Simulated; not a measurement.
Cs XLIII, configuration [Ne] 3s2 3p1 (the NIST ground configuration).

Calculated with a radial shooting solver on a logarithmic mesh with Libxc functionals: Dirac Kohn-Sham, PBE, spin-unpolarised, spherical densities, point nucleus; open shells fill j = l - 1/2 first.

Energy parts (hartree):
part                       energy
total                  -6163.8699
kinetic                 6650.4023
electron-nucleus      -13429.5319
Hartree                  720.2987
exchange-correlation    -105.0391

Orbitals (lengths in bohr, moments of r in powers of bohr):
orbital  occ.  eigenvalue (hartree)      <r^2>  small-component weight
1s1/2       2             -1414.564  0.0009238                4.12e-02
2s1/2       2             -300.8027    0.01427                9.15e-03
2p1/2       2             -289.9427    0.01047                9.12e-03
2p3/2       4             -276.5637    0.01165                8.66e-03
3s1/2       2             -120.4490    0.08068                3.51e-03
3p1/2       1             -116.5976    0.07350                3.46e-03
3p3/2       0             -113.1693    0.07826                3.34e-03

The highest occupied level is 3p1/2 at -3172.8 eV. For comparison, the ionisation energy in NIST's Atomic Spectra Database is 3214 eV (theoretical). In exact Kohn-Sham theory the highest level is minus the ionisation energy, but local and semilocal functionals leave it too shallow, through self-interaction and a potential that decays too fast; potentials with the right tail come closer. Summed over all electrons, <r^2> = 0.3328 bohr^2, which gives a Langevin (diamagnetic) susceptibility term of -0.264 x 10^-6 cm^3/mol. The density falls to 0.001 e/bohr^3 at r = 0.72 bohr.

Beside tabulated values, note that spin-unpolarised runs miss the spin-polarisation part of the exchange energy of open shells.

The run behind this took 0.05 s of wall time on one thread (processor not recorded).
